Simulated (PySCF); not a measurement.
A calculated (PBE0, PySCF 2.14, cc-pVTZ-X2C, scalar relativity by spin-free X2C-1e) atom or ion has these occupied shells.

| shell | electrons | orbital energy (eV) | rms radius, mean of both spins (bohr) |
| --- | --- | --- | --- |
| 1s β | 1 | -112594.8 | 0.0155 |
| 1s α | 1 | -112594.8 | 0.0155 |
| 2s α | 1 | -21022.5 | 0.0629 |
| 2s β | 1 | -21022.5 | 0.0629 |
| 2p α | 3 | -17684.9 | 0.0591 |
| 2p β | 3 | -17684.9 | 0.0591 |
| 3s α | 1 | -5327.2 | 0.160 |
| 3s β | 1 | -5327.0 | 0.160 |
| 3p α | 3 | -4389.5 | 0.165 |
| 3p β | 3 | -4389.3 | 0.165 |
| 3d α | 5 | -3498.3 | 0.152 |
| 3d β | 5 | -3498.2 | 0.152 |
| 4s α | 1 | -1375.5 | 0.346 |
| 4s β | 1 | -1375.4 | 0.346 |
| 4p α | 3 | -1065.5 | 0.372 |
| 4p β | 3 | -1065.4 | 0.372 |
| 4d α | 5 | -729.69 | 0.391 |
| 4d β | 5 | -729.57 | 0.391 |
| 4f α | 7 | -379.71 | 0.392 |
| 4f β | 7 | -379.48 | 0.392 |
| 5s α | 1 | -323.94 | 0.724 |
| 5s β | 1 | -323.28 | 0.724 |
| 5p α | 3 | -227.64 | 0.812 |
| 5p β | 3 | -226.72 | 0.812 |
| 5d α | 5 | -119.40 | 0.968 |
| 5d β | 5 | -118.04 | 0.968 |
| 6s α | 1 | -70.810 | 1.60 |
| 6s β | 1 | -69.605 | 1.60 |
| 6p α | 3 | -46.502 | 1.92 |
| 6p β | 3 | -45.519 | 1.92 |
| 5f α | 2 | -26.610 | 1.62 |

(1) Name the element and its charge.

Results:

(1) Pa³⁺ (protactinium, charge +3), in [Rn] 5f2, one real determinant.

Cost: the PySCF run behind this needed 12 s (wall time) on 2 threads of Arm Neoverse N1. The host was shared, so the time is rough. Work shared with other runs, such as the integrals, isn't counted.
